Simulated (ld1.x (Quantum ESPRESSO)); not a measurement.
Pseudopotential generation for Co (Z = 27): TM, LDA (PZ), scalar-relativistic.

ld1.x (Quantum ESPRESSO) 7.5 was run on this input:

```
&input
   title='Co', zed=27., rel=1, dft='PZ', iswitch=3,
   config='[Ar] 3d6 4s0 4p0',
   nld=3, rlderiv=1.30, eminld=-12.0, emaxld=5.0, deld=0.04
 /
 &inputp
   pseudotype=2, tm=.true., lloc=1,
   nlcc=.true.,
   file_pseudopw='Co.UPF', file_wfcaegen='ae.wfc', file_wfcncgen='nc.wfc', file_beta='beta', file_chi='chi'
 /
3
3S  1  0   2.00   0.00  1.20  1.20  0.0
3D  3  2   6.00   0.00  0.90  0.90  0.0
3P  2  1   6.00   0.00  0.95  0.95  0.0
 &test
   configts(1)='3s2 3p6 3d6 4s0 4p0'
 /
```

Command:

```bash
ld1.x < Co.in > Co.out
```

Resulting log (shortened: banner, matrices, multipoles, cross overlaps and the repeated all-electron block are left out):

```
Program LD1 v.7.5
     --------------------------- All-electron run ----------------------------

     Co
     scalar relativistic calculation

     atomic number is 27.00
     dft =PZ   lsd =0 sic =0 latt =0  beta=0.20 tr2=1.0E-14
     Exchange-correlation= PZ
                           (   1   1   0   0   0   0   0)
     mesh =1193 r(mesh) =  99.89935 a.u. xmin = -7.00 dx = 0.01250
     1 Ry =  13.60569312 eV, c = 137.03599908

     n l     nl                  e(Ry)          e(Ha)          e(eV)
     1 0     1S 1( 2.00)      -559.7667      -279.8834     -7616.0142
     2 0     2S 1( 2.00)       -68.8285       -34.4143      -936.4597
     2 1     2P 1( 6.00)       -59.4461       -29.7231      -808.8058
     3 0     3S 1( 2.00)       -10.3090        -5.1545      -140.2608
     3 1     3P 1( 6.00)        -7.6212        -3.8106      -103.6915
     3 2     3D 1( 6.00)        -3.3424        -1.6712       -45.4752
     4 0     4S 1( 0.00)        -2.3857        -1.1929       -32.4593
     4 1     4P 1( 0.00)        -1.8185        -0.9092       -24.7419

     final scf error:  7.0E-15 reached in  35 iterations

     Etot =   -2776.948577 Ry,   -1388.474288 Ha,  -37782.310154 eV

     Ekin =    2811.754133 Ry,    1405.877066 Ha,   38255.863869 eV
     Encl =   -6589.908840 Ry,   -3294.954420 Ha,  -89660.277391 eV
     Eh   =    1112.891383 Ry,     556.445692 Ha,   15141.658640 eV
     Exc  =    -111.685252 Ry,     -55.842626 Ha,   -1519.555272 eV

     normalization and overlap integrals

     s(1S/1S) =  1.000000  <r> =   0.0563  <r2> =    0.0043  r(max) =   0.0370
     s(2S/2S) =  1.000000  <r> =   0.2560  <r2> =    0.0774  r(max) =   0.2131
     s(2P/2P) =  1.000000  <r> =   0.2252  <r2> =    0.0623  r(max) =   0.1723
     s(3S/3S) =  1.000000  <r> =   0.7698  <r2> =    0.6836  r(max) =   0.6648
     s(3P/3P) =  1.000000  <r> =   0.8062  <r2> =    0.7646  r(max) =   0.6731
     s(3D/3D) =  1.000000  <r> =   0.9393  <r2> =    1.1149  r(max) =   0.6483
     s(4S/4S) =  1.000000  <r> =   2.1684  <r2> =    5.3057  r(max) =   1.9235
     s(4P/4P) =  1.000000  <r> =   2.4862  <r2> =    7.0085  r(max) =   2.2071

     ------------------------ End of All-electron run ------------------------

     --------------------- Generating NC pseudopotential ---------------------

      Generating local pot.: lloc=1, matching radius rcloc =   0.9500

      Computing core charge for nlcc:

       r > 0.37 : true rho core
       r < 0.37 : rho core = a sin(br)/r    a=  55.48  b=   7.11

      Integrated core pseudo-charge :   3.92

      Wfc   3S  rcut= 1.196  Using Troullier-Martins method

      Wfc   3D  rcut= 0.909  Using Troullier-Martins method

     ------------------- End of pseudopotential generation -------------------

     Computing logarithmic derivative in   1.29749
     Computing logarithmic derivative in   1.29749
     Computing the partial wave expansion
     R is outside the sphere for l=    0 j= 0.00
       no projector for channel:   1
     R is outside the sphere for l=    2 j= 0.00

     ---------------------- Testing the pseudopotential ----------------------

     Co
     scalar relativistic calculation

     atomic number is 27.00   valence charge is 17.00
     dft =PZ   lsd =0 sic =0 latt =0  beta=0.20 tr2=1.0E-14
     mesh =1193 r(mesh) =  99.89935 xmin = -7.00 dx = 0.01250

     n l     nl             e AE (Ry)        e PS (Ry)    De AE-PS (Ry)
     1 0     3S   1( 2.00)      -10.30898      -10.30898        0.00000
     2 1     3P   1( 6.00)       -7.62118       -7.62127        0.00009
     3 2     3D   1( 6.00)       -3.34237       -3.34235       -0.00002
     2 0     4S   1( 0.00)       -2.38572       -2.45197        0.06625  !
     3 1     4P   1( 0.00)       -1.81850       -1.82309        0.00459

     eps = 2.1E-16  iter = 11

     Etot =   -2776.948577 Ry,   -1388.474288 Ha,  -37782.310154 eV
     Etotps =  -300.920093 Ry,    -150.460047 Ha,   -4094.226446 eV

     Ekin =     159.648519 Ry,      79.824259 Ha,    2172.128752 eV
     Encl =    -599.941421 Ry,    -299.970710 Ha,   -8162.618863 eV
     Ehrt =     208.119966 Ry,     104.059983 Ha,    2831.616385 eV
     Ecxc =     -43.607062 Ry,     -21.803531 Ha,    -593.304303 eV
     (Ecc =     -13.772026 Ry,      -6.886013 Ha,    -187.377957 eV)
     Epseu=     -25.140095 Ry,     -12.570047 Ha,    -342.048417 eV

     ---------------------- End of pseudopotential test ----------------------
```

Generation and configuration tests took about 4.3 s on one core of a shared server CPU.
